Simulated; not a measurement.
Pa XLV, 47 electrons, occupied as [Kr] 4d10 4f1.

All-electron calculation, scalar-relativistic Kohn-Sham, PBE, spin-polarised, spherical densities, finite nucleus; open shells are filled with parallel spins first (spin-orbit coupling, left out, can overturn this in heavy ions); Fermi nuclear charge, rms radius 5.6995 fm. Program: a radial shooting solver on a logarithmic mesh with Libxc functionals.

Energy parts (eV):
part                       energy
total                  -706748.22
kinetic                 831863.22
electron-nucleus      -1691135.13
Hartree                 162923.23
exchange-correlation    -10399.54

Orbitals (lengths in bohr, moments of r in powers of bohr):
orbital  occ.  eigenvalue (eV)  <1/r>
1s down     1        -114836.0  120.2
1s up       1        -114836.0  120.2
2s up       1        -22970.55  28.33
2s down     1        -22970.48  28.33
2p up       3        -19490.06  23.82
2p down     3        -19490.00  23.82
3s up       1        -7215.359  10.52
3s down     1        -7213.501  10.52
3p up       3        -6241.990  9.252
3p down     3        -6240.032  9.255
3d up       5        -5391.394  8.587
3d down     5        -5389.895  8.589
4s up       1        -3081.249  4.891
4s down     1        -3078.769  4.889
4p up       3        -2736.561  4.397
4p down     3        -2734.285  4.395
4d up       5        -2402.758  4.071
4d down     5        -2400.460  4.069
4f up       1        -2085.712  3.812
4f down     0        -2082.889  3.810

The highest occupied level is 4f up at -2085.7 eV. For comparison, the ionisation energy in NIST's Atomic Spectra Database is 2130 eV (theoretical). In exact Kohn-Sham theory the highest level is minus the ionisation energy, but local and semilocal functionals leave it too shallow, through self-interaction and a potential that decays too fast; potentials with the right tail come closer. The electron density at the nucleus is 6.292e+06 e/bohr^3 (large components only).

The calculation behind this took 0.21 s on one thread (processor not recorded).
